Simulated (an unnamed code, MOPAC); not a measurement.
cubic cage (HSiO1.5)7(isopropylSiO1.5), neutral singlet in the gas phase. 

Z-matrix (Å, degrees):
```
Si
O 1 1.6675
Si 2 1.6574 1 148.03
O 3 1.6611 2 110.05 1 -58.76
Si 4 1.6601 3 148.11 2 61.57
O 5 1.6604 4 109.96 3 -61.79
O 5 1.6609 4 109.83 3 59.18
Si 7 1.6604 5 147.73 4 -60.45
O 8 1.6604 7 109.87 5 -59.93
O 8 1.6605 9 109.84 7 -120.95
Si 9 1.6608 8 147.79 7 60.07
O 11 1.6602 9 109.84 8 60.58
O 11 1.6603 12 109.96 9 120.98
Si 10 1.6610 8 147.37 9 60.54
O 14 1.6601 10 109.83 8 -60.36
O 14 1.6603 15 109.98 12 -96.92
Si 12 1.6613 11 147.74 13 61.00
O 17 1.6576 12 110.03 11 -61.27
Si 13 1.6616 11 147.10 12 -59.91
O 19 1.6561 13 109.99 11 59.19
H 8 1.4801 9 109.10 11 179.61
H 14 1.4801 15 109.11 17 -179.89
H 5 1.4801 4 109.11 3 178.68
H 11 1.4801 12 109.07 17 -179.45
H 19 1.4806 20 109.30 1 -179.13
H 3 1.4806 2 109.15 1 -178.30
H 17 1.4806 18 109.14 1 -179.69
C 1 1.8653 2 110.23 3 177.32
H 28 1.1136 1 104.94 2 62.58
C 28 1.5377 29 108.79 1 118.70
H 30 1.1084 28 111.78 29 -57.49
H 30 1.1100 31 107.60 28 122.15
H 30 1.1102 31 107.91 32 115.64
C 28 1.5380 29 108.76 30 122.87
H 34 1.1086 28 111.81 29 57.61
H 34 1.1098 35 107.60 28 -122.10
H 34 1.1102 35 107.86 36 -115.67
```
Charge 0, spin multiplicity 1.

All levels are single points at this geometry (PBE-D3(BJ)/def2-SVP); Pople sets use spherical d functions. Orbital energies aren't observables, and empty levels follow the basis.

```tsv
level	HOMO (eV)	LUMO (eV)	gap (eV)	dipole (D)	vertical IE, Delta-SCF (eV)
PBE-D3(BJ)/def2-SVP in the unnamed code	-7.10	-0.28	6.81	1.15	–
PBE0-D3(BJ)/def2-SVP in the unnamed code	-8.46	0.54	8.99	1.12	–
AM1 in MOPAC	-10.12	0.91	11.03	0.58	–
PM3 in MOPAC	-7.68	2.15	9.83	0.21	–
PM6 in MOPAC	-9.77	0.01	9.78	1.35	–
PM7 in MOPAC	-10.05	0.16	10.21	1.37	–
```

The unnamed code is a program for electronic structure.
